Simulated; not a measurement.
A set of 12 reactions (ligand exchange), with CCSD(T)/CBS values in kJ/mol:

| reaction | ΔE |
| --- | --- |
| `CC(=S)[SiH](F)Cl` + `[NH2][GeH2][Cl]` → `F[SiH](Cl)[NH][GeH2][Cl]` + `CC=S` | -75.6 |
| `O=C1C[SiH]1[SiH2]O` + `N[SiH](O)O` → `O[SiH2]N[SiH](O)O` + `O=C1C[SiH2]1` | -77.0 |
| `C/[C]([GeH3])=C\F` + `OB(O)O` → `OB(O)[O][GeH3]` + `C/C=C\F` | -34.3 |
| `OBC=S` + CH₃OH → `COBO` + `C=S` | -124.5 |
| `NC[SiH2][SiH2]Cl` + `C=CCN` → `C=CCN[SiH2]Cl` + `NC[SiH3]` | -75.1 |
| `O[SiH2][S][GeH3]` + `F[SiH](F)S` → `F[SiH](F)[S][GeH3]` + `O[SiH2]S` | -6.0 |
| `O[SiH2]N[SiH](O)F` + H₂S → `O[SiH2]S` + `N[SiH](O)F` | 6.1 |
| `FC1C=C1[SiH3]` + `CB(C)N` → `CB(C)N[SiH3]` + `FC1C=C1` | -17.2 |
| `BN1[SiH2]C1F` + `O[SiH]([SiH3])Cl` → `BO[SiH]([SiH3])Cl` + `FC1N[SiH2]1` | -0.5 |
| `O=C=[N][AlH2]` + `CCO` → `CC[O][AlH2]` + `N=C=O` | 10.4 |
| `B[SiH](F)[SeH]` + `C=CCN[SiH3]` → `BN([SiH3])CC=C` + `F[SiH2][SeH]` | -156.0 |
| `[SiH3]C[SiH2]Br` + `[CH3][Al]([OH])[SiH3]` → `[CH3][Al]([SiH3])[O][SiH3]` + `C[SiH2]Br` | -105.2 |

Calculated with an electronic-structure code (gas phase, PBE0-D4/def2-TZVP geometries, no zero-point term in ΔE). CCSD(T)/CBS adds triple-zeta CCSD(T) − MP2 to the extrapolated MP2 energy (def2 sets, frozen cores). This one scheme is used for every species. Double bonds are as drawn, so ΔE can hold a change between cis and trans. Functionals use def2-TZVPP. B3LYP here is the variant with VWN-RPA as its local correlation; programs differ in this. For Br, Ge, Se outer-core shells are correlated without core-valence functions, which leaves a few kJ/mol of doubt a bond. Scalar relativity is left out up to krypton. Each species was taken in one conformer, which may not be the lowest. Close contacts that the SMILES don't draw, and that count in the energies: Se···B 2.25 Å in `B[SiH](F)[SeH]`.

(1) Give the mean, mean absolute and largest difference (level minus CCSD(T)/CBS, kJ/mol) for: PBE-D4, PBE0-D4, B3LYP-D4, ωB97M-V, PBE, r2SCAN, PBE0, B3LYP, MP2/def2-TZVPP, SCS-MP2/def2-TZVPP, CCSD(T)/def2-TZVPP, HF/def2-QZVPP, MP2/def2-QZVPP, SCS-MP2/def2-QZVPP. (Estimate.)

The largest T1 diagnostic in the set is 0.018, for `N=C=O` (customary mark 0.02).

CCSD(T)/CBS is a level of theory with its own doubt, and the functionals carry their triple-zeta basis error, so these figures describe this set and don't rank the functionals.

## Answers

(1) The program gave:
| level | mean | mean absolute | largest |
| --- | --- | --- | --- |
| PBE-D4 | 8.5 | 11.2 | 34.2 |
| PBE0-D4 | 5.3 | 6.6 | 22.8 |
| B3LYP-D4 | -1.0 | 2.4 | -6.5 |
| ωB97M-V | -1.4 | 2.2 | -6.2 |
| PBE | 8.9 | 11.8 | 36.3 |
| r2SCAN | 1.8 | 4.8 | 19.7 |
| PBE0 | 5.6 | 7.4 | 24.9 |
| B3LYP | -0.5 | 4.1 | -9.6 |
| MP2/def2-TZVPP | -1.2 | 2.0 | -9.3 |
| SCS-MP2/def2-TZVPP | -3.1 | 3.8 | -8.9 |
| CCSD(T)/def2-TZVPP | -0.4 | 1.2 | 3.0 |
| HF/def2-QZVPP | -11.9 | 14.9 | -41.8 |
| MP2/def2-QZVPP | -1.3 | 2.0 | -9.0 |
| SCS-MP2/def2-QZVPP | -3.2 | 3.6 | -9.1 |

Wall-clock times of runs on species here (3 to 16 atoms): PBE-D4/def2-TZVPP single point (47 runs), 0.2 to 23 s each on 2 to 4 threads, plus one NVIDIA H100 GPU for 4 of the runs; B3LYP-D4/def2-TZVPP single point (47 runs), 0.25 to 17 s each on 2 to 4 threads, plus one NVIDIA H100 GPU for 4 of the runs; wB97M-V/def2-TZVPP single point (47 runs), 0.7 to 38 s each on 2 to 4 threads, plus one NVIDIA H100 GPU for 4 of the runs; CCSD(T)/def2-QZVPP single point (7 runs), 8 to 87 s each on 2 threads, plus one NVIDIA H100 GPU for 3 of the runs; PBE0-D4/def2-TZVP relaxation (47 runs), 0.6 s to 4.2 min each on 2 to 4 threads, plus one NVIDIA H100 GPU for 4 of the runs; PBE0-D4/def2-TZVP vibrational analysis (33 runs), 2.9 s to 8 min each on 2 to 4 threads, plus one NVIDIA H100 GPU for one of the runs. They ran on various AMD EPYC, Arm Neoverse and Intel Xeon processors (where recorded). Some hosts and some GPUs were shared with other jobs. The program was a development build.
